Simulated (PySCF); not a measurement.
I3Pb (SMILES [I][Pb-]([I])[I]), charge -1, singlet, at a GFN2-xTB geometry (such geometries of metal compounds can be far from the true shape) (core potentials on I, Pb).

PySCF was given this input:
```python
from pyscf import gto, scf, dft

mol = gto.M(
    atom='''
Pb   -0.00801113   -0.00941235    0.81054775
I     0.42898299   -2.52528977   -0.44320013
I     1.98287322    1.63760001   -0.37950125
I    -2.39946163    0.90225226   -0.43135362
''',
    basis='def2-svp',
    ecp={'I': 'def2-svp', 'Pb': 'def2-svp'},
    charge=-1,
    verbose=4,
)

mf = dft.RKS(mol)
mf.xc = 'pbe'
mf.disp = 'd3bjm'
mf = mf.density_fit(auxbasis='def2-universal-jkfit')
mf.kernel()
```

Question: What does this run give for the number of basis functions, HOMO energy, HOMO-LUMO gap, Mulliken (on the basis functions themselves) charges in atom order, nuclear repulsion energy, total energy?

Answer: 
```
Item                                                                                                Result
------------------------------------------------------------------  --------------------------------------
number of basis functions                                                                              104
HOMO energy                                                                                       -1.61 eV
HOMO-LUMO gap                                                                                      3.32 eV
Mulliken (on the basis functions themselves) charges in atom order  Pb1 0.32, I2 -0.44, I3 -0.44, I4 -0.44
nuclear repulsion energy                                                                       530.2071 Eh
total energy                                                                                 -1086.2773 Eh
```
